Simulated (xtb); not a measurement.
Intended: C$_{7}$H$_{7}$O, doublet, geometry from GFN2-xTB, GFN2-xTB with ALPB(water) run with xtb 6.7.1.

Input for xtb:
```
$ xtb mol.xyz --gfn 2 --chrg 0 --uhf 1 --alpb water --json

# file mol.xyz
15

C    -2.71619382   -0.23922739   -0.19628036
O    -1.71539726    0.65853627    0.21840802
C    -0.41327180    0.28001990    0.10394132
C     0.53555447    1.22374249    0.53624467
C     1.84761222    0.89309559    0.44236858
C     2.33454345   -0.28859707   -0.04028834
C     1.38981155   -1.21596845   -0.46553379
C     0.03451983   -0.93768379   -0.39531439
H    -3.66172997    0.26925835   -0.01436561
H    -2.68795508   -1.16808676    0.38276678
H    -2.70331489   -0.27418400   -0.35623912
H     0.18687774    2.16797733    0.92332803
H     3.38939188   -0.50524518   -0.09496425
H     1.71856499   -2.16835611   -0.85676246
H    -0.66709266   -1.68385402   -0.73542069
```

Output, abridged:

```
   ID    Z sym.   atoms
    1    6 C      1, 3-8
    2    8 O      2
    3    1 H      9-15

           -------------------------------------------------
          |                Calculation Setup                |
           -------------------------------------------------

           -------------------------------------------------
          |                 G F N 2 - x T B                 |
           -------------------------------------------------

      * Solvation model:               ALPB
        Solvent                        water
        Parameter file                 internal GFN2-xTB/ALPB
        Dielectric constant                8.0200E+01
        Reference state                gsolv [1 M gas/solution]
        Free energy shift                  1.0808E-03 Eh       6.7819E-01 kcal/mol
        Temperature                        2.9815E+02 K
        Density                            1.0000E+00 kg/L
        Solvent mass                       1.8000E+01 g/mol
        Interaction kernel             P16
        Born radius scaling (c1)           1.4744E+00
        Born radii integrator          GBOBC
        Born offset                        0.0000E+00 a0       0.0000E+00 AA
        H-bond correction              true
        Ion screening                  false
        Surface tension                    1.0000E-05 Eh       1.5569E+01 dyn/cm
        Grid points                               230 per atom

          ...................................................
          :                      SETUP                      :
          :.................................................:
          :  # basis functions                  39          :
          :  # atomic orbitals                  39          :
          :  # shells                           23          :
          :  # electrons                        41          :
          :  max. iterations                   250          :
          :  Hamiltonian                  GFN2-xTB          :
          :  restarted?                      false          :
          :  GBSA solvation                   true          :
          :  PC potential                    false          :
          :  electronic temp.          300.0000000     K    :
          :  accuracy                    1.0000000          :
          :  -> integral cutoff          0.2500000E+02      :
          :  -> integral neglect         0.1000000E-07      :
          :  -> SCF convergence          0.1000000E-05 Eh   :
[...]
         :: total energy             -11.147234421277 Eh    ::
[...]
 Mol. C8AA /au·bohr⁸  :      64562.479978
 Mol. α(0) /au        :         81.266035

Wiberg/Mayer (AO) data.
largest (>0.10) Wiberg bond orders for each atom

 ---------------------------------------------------------------------------
     #   Z sym  total        # sym  WBO       # sym  WBO       # sym  WBO
 ---------------------------------------------------------------------------
     1   6 C    3.677 --     9 H    0.936    10 H    0.932     2 O    0.927
                            11 H    0.838
     2   8 O    2.206 --     3 C    1.072     1 C    0.927
     3   6 C    3.936 --     8 C    1.375     4 C    1.288     2 O    1.072
     4   6 C    3.983 --     5 C    1.533     3 C    1.288    12 H    0.954
                             7 C    0.115
     5   6 C    3.286 --     4 C    1.533     6 C    1.469     8 C    0.101
     6   6 C    3.986 --     5 C    1.469     7 C    1.393    13 H    0.960
     7   6 C    3.985 --     8 C    1.442     6 C    1.393    14 H    0.960
                             4 C    0.115
     8   6 C    3.985 --     7 C    1.442     3 C    1.375    15 H    0.959
                             5 C    0.101
     9   1 H    0.989 --     1 C    0.936
    10   1 H    0.995 --     1 C    0.932
    11   1 H    0.924 --     1 C    0.838
    12   1 H    0.997 --     4 C    0.954
    13   1 H    0.998 --     6 C    0.960
    14   1 H    0.997 --     7 C    0.960
    15   1 H    0.997 --     8 C    0.959
 ---------------------------------------------------------------------------

Topologies differ in total number of bonds
Writing topology from bond orders to xtbtopo.mol

molecular dipole:
                 x           y           z       tot (Debye)
 q only:       -0.787      -0.714      -0.282
   full:       -0.863      -0.835      -0.137       3.071
molecular quadrupole (traceless):
                xx          xy          yy          xz          yz          zz
 q only:        5.346       1.543      -1.921       0.614       0.533      -3.425
  q+dip:        5.624      -0.448      -0.248      -1.582       1.426      -5.376
   full:        4.925       0.455      -1.075      -1.309       0.378      -3.850

           -------------------------------------------------
          | TOTAL ENERGY              -11.147234421277 Eh   |
          | GRADIENT NORM              73.890166047249 Eh/α |
          | HOMO-LUMO GAP               2.687557730975 eV   |
           -------------------------------------------------

normal termination of xtb
```

Task: Find the mistake and give the fix.

Result: Atom 11 was placed far too close to atom 1. The run ends without an error, but with the wrong result: -11.14723 Eh against -22.50740 Eh for the correct input (11.36 Eh). Signs: gradient norm 73.890 Eh/bohr in place of 0.008 Eh/bohr. Mend: move it back to a bonding distance.
```diff
-H    -2.70331489   -0.27418400   -0.35623912
+H     -2.63033428    -0.47227146    -1.26267211
```
